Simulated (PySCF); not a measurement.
Delta-SCF ions had no search for a lower state. Excitations are Tamm–Dancoff values on a coarser integration grid. The basis has no diffuse functions, so Rydberg states are missing or too high.

C3H4S, SMILES `S=C=CC` (charge 0, multiplicity 1)

The numbers are results of M06-2X/def2-TZVP // PBE0-D3(BJ)/def2-TZVP run with PySCF, not measurements.

```json
{
 "HOMO": "-7.30 eV",
 "dipole_moment": "1.61 D",
 "HOMO–LUMO gap": "6.22 eV",
 "LUMO": "-1.09 eV",
 "S1 excitation (TDA)": "2.26 eV",
 "S1 oscillator strength": "0.000",
 "T1 excitation (TDA)": "1.99 eV",
 "S1–T1 gap (TDA)": "0.27 eV",
 "vertical ionisation energy (Delta-SCF)": "8.52 eV",
 "total_energy": "-514.8502 Ha",
 "cost": "about 8 core-minutes (a rough figure)"
}
```

Bonded distances (Å): C1–C2 1.500, C1–H5 1.093, C1–H6 1.090, C1–H7 1.093, C2–C3 1.304, C2–H8 1.087, C3–S4 1.555. Angles (°): C2–C1–H5 110.7, C2–C1–H6 111.1, C2–C1–H7 110.7, H5–C1–H6 108.2, H5–C1–H7 107.7, H6–C1–H7 108.2, C1–C2–C3 124.3, C1–C2–H8 119.0, C3–C2–H8 116.7, C2–C3–S4 179.5.
Charge 0, spin multiplicity 1.
